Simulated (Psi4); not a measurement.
Psi4 was given this input:
```
memory 2 GB

molecule {
1 1
Se    0.03639000    0.16709258    0.37697685
F    -1.16758654   -1.03525849   -0.37338819
F    -0.12333094    1.17474316   -0.93007482
F     1.32431137   -0.72735887   -0.05332595
}

set {
  basis sto-3g
}

optimize('pbe')
print_variables()
```

Task: Estimate the number of basis functions that PBE/STO-3G run with Psi4 returns for this input.

Result: 33

Task: Give the total energy at the end of the optimisation at the level PBE/STO-3G.

Result: -2669.0248 Eh

Task: Predict the nuclear repulsion energy at the geometry optimised with PBE/STO-3G.

Result: 317.5795 Eh
